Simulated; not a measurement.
Problem. Method: Dirac Kohn-Sham, BLYP, spin-unpolarised, spherical densities, point nucleus; open shells are shared between the two j in proportion to 2j + 1; computed with a radial shooting solver on a logarithmic mesh with Libxc functionals. Each species is in its NIST ground configuration. Rank Hs+, Sg+, Rf+, Bh+, Db+ by Delta-SCF ionisation energy (eV), largest first.

Solution. Hs+ 19.726, Bh+ 18.846, Sg+ 17.936, Db+ 16.984, Rf+ 13.614.

Cost: 10 timed runs behind this took 0.23 to 0.26 s of wall time each (median 0.25 s), on one thread (processor not recorded).
